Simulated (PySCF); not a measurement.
What does the PBE0-D3(BJ)/def2-SVP structure of `CN1CCOCC1` look like in three dimensions?

```
atom  x, y, z in Å
C1     1.734    0.704    1.011
N2     0.454    0.200    0.595
C3     0.550   -1.052   -0.122
C4    -0.837   -1.561   -0.471
O5    -1.558   -0.613   -1.212
C6    -1.675    0.594   -0.508
C7    -0.313    1.166   -0.160
H8     2.405    0.959    0.159
H9     2.251   -0.044    1.632
H10    1.604    1.614    1.618
H11    1.067   -1.795    0.508
H12    1.142   -0.944   -1.061
H13   -1.377   -1.807    0.466
H14   -0.772   -2.472   -1.083
H15   -2.235    1.292   -1.149
H16   -2.252    0.439    0.427
H17   -0.441    2.081    0.443
H18    0.207    1.460   -1.102
```

Any rigid rotation of these coordinates is as good. Atoms count from 1 in this order. N2 (tertiary amine nitrogen) is pyramidal (angles 112.9°, 112.9° and 110.8°, sum 336.6°, 0.41 Å off the plane of its three neighbours). Of the pairs four or more bonds apart, H9···H11 is among the closest relative to their van der Waals radii: 2.39 Å, 100 % of the sum of Bondi's values. The 6-membered ring N2–C3–C4–O5–C6–C7 has internal angles of 110.1° to 111.4° (sum 665°, against 720° for a flat polygon); it is puckered, 0.23 Å rms from its mean plane, widest ring torsion 58°.

Bonds between heavy atoms (Å): C1–N2 1.437, N2–C3 1.446, C3–C4 1.518, C4–O5 1.402, O5–C6 1.402, C6–C7 1.518, N2–C7 1.446.

Method used: PBE0-D3(BJ)/def2-SVP geometry optimisation, gas phase in PySCF 2.14.0.

Point group: Cs (every atom within 0.08 Å of its image). No PBE0-D3(BJ)/def2-SVP frequencies stand behind this structure, so it isn't proved a minimum. One conformer, not necessarily the lowest (C1–N2–C3–C4 177°, N2–C3–C4–O5 56°, C3–C4–O5–C6 -58°, C4–O5–C6–C7 58°).

Time and hardware: the PBE0-D3(BJ)/def2-SVP geometry optimisation behind this (18 atoms in its input) needed 73 s of wall time on one thread of Intel Xeon Platinum 8488C, with a peak memory of 0.65 GiB. The host was shared with other jobs.
